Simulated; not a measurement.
Fr III, 85 electrons, occupied as [Hg] 6p5 (the NIST ground configuration). All-electron calculation, non-relativistic Kohn-Sham, Wu-Cohen GGA, spin-polarised, spherical densities, point nucleus; open shells are filled with parallel spins first (spin-orbit coupling, left out, can overturn this in heavy ions); relativity is left out, which matters for an element this heavy. Program: a radial shooting solver on a logarithmic mesh with Libxc functionals.

Normalised radial functions P(r) = r R(r), r in bohr:

r	5d up	5d down	6p up
0.002973	0.0002	0.0002	0.0046
0.003998	0.0005	0.0005	0.0080
0.005418	0.0011	0.0011	0.0139
0.007284	0.0025	0.0025	0.0230
0.009793	0.0057	0.0057	0.0372
0.01327	0.0128	0.0128	0.0582
0.01784	0.0272	0.0273	0.0849
0.02399	0.0556	0.0556	0.1137
0.03251	0.1086	0.1087	0.1337
0.04371	0.1919	0.1921	0.1235
0.05877	0.3025	0.3029	0.0623
0.07902	0.4043	0.4048	-0.0510
0.1071	0.4109	0.4113	-0.1665
0.144	0.2174	0.2176	-0.1711
0.1936	-0.1783	-0.1785	-0.0037
0.2623	-0.5618	-0.5624	0.2246
0.3527	-0.5415	-0.5421	0.2323
0.4742	0.0065	0.0066	-0.0681
0.6427	0.7630	0.7639	-0.3858
0.8641	1.1414	1.1426	-0.2963
1.162	0.9710	0.9714	0.1915
1.562	0.5399	0.5383	0.6696
2.117	0.1909	0.1889	0.7862
2.846	0.0420	0.0413	0.5468
3.826	0.0049	0.0048	0.2343
5.186	0.0002	0.0002	0.0570
6.972	0.0000	0.0000	0.0072

5d up: eigenvalue -79.579 eV, 2 radial nodes at r = 0.171, 0.473 bohr, <r> = 1.02 bohr, 90 % of the charge inside 1.50 bohr. 5d down: eigenvalue -79.446 eV, 2 radial nodes at r = 0.171, 0.473 bohr, <r> = 1.02 bohr, 90 % of the charge inside 1.49 bohr. 6p up: eigenvalue -26.855 eV, 4 radial nodes at r = 0.0700, 0.194, 0.450, 1.05 bohr, <r> = 2.20 bohr, 90 % of the charge inside 3.16 bohr.

Run time: the calculation behind this took 0.24 s of wall time on one thread (processor not recorded).
